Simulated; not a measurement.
One change: `OC(Cl)O[SiH3]` becomes `OC(F)O[SiH3]`.

PBE0-D4/def2-TZVP geometries, multiplicity 1. Each molecule was computed in one conformer, which needn't be the lowest.

| property | `OC(Cl)O[SiH3]` |
| --- | --- |
| HOMO–LUMO gap (PBE/def2-TZVPP) / eV | 6.26 |
| size of the dipole moment (PBE/def2-TZVPP) / D | 1.66 |
| HOMO energy (B3LYP/def2-TZVPP) / eV | -8.36 |
| LUMO energy (PBE0/def2-TZVPP) / eV | 0.03 |
| size of the dipole moment (B3LYP/def2-TZVPP) / D | 1.71 |
| ideal-gas entropy at 298 K and 1 bar (rigid rotor, harmonic PBE0-D4/def2-TZVP) / J/(mol·K) | 353 |

**Question.** What does the change do to each property? (Estimate.)

**Answer.** Computed: 
```tsv
property	`OC(F)O[SiH3]`	shift
HOMO–LUMO gap (PBE/def2-TZVPP) / eV	6.84	0.58
size of the dipole moment (PBE/def2-TZVPP) / D	1.18	-0.48
HOMO energy (B3LYP/def2-TZVPP) / eV	-8.89	-0.53
LUMO energy (PBE0/def2-TZVPP) / eV	0.15	0.12
size of the dipole moment (B3LYP/def2-TZVPP) / D	1.27	-0.44
ideal-gas entropy at 298 K and 1 bar (rigid rotor, harmonic PBE0-D4/def2-TZVP) / J/(mol·K)	339	-14
```

With PBE0 the HOMO falls by 0.45 eV and the LUMO rises by 0.12 eV, so the gap widens by about 0.57 eV. PBE moves the HOMO by -0.47 eV and ωB97M-V by -0.43 eV. Dipoles are sizes alone; their direction can turn. Modes under 60 cm⁻¹, often nearly free rotors, make the harmonic entropy too high.

Positive LUMOs are unbound, so they and the gaps depend on the basis.

B3LYP here is the variant with VWN-RPA as its local correlation; programs differ in this.

Wall times of runs on species here (10 atoms): PBE0-D4/def2-TZVPP single point (2 runs), 2.8 to 3 s each; B97M-V/def2-TZVPP single point (2 runs), 9 to 9.5 s each; wB97M-V/def2-TZVPP single point (2 runs), 10 to 11 s each; PBE0-D4/def2-TZVP relaxation (2 runs), 43 to 63 s each; PBE0-D4/def2-TZVP vibrational analysis (2 runs), 2.2 to 2.3 min each. They ran on 4 threads of Arm Neoverse V1. The hosts were shared, so the times are rough. The program was a development build.
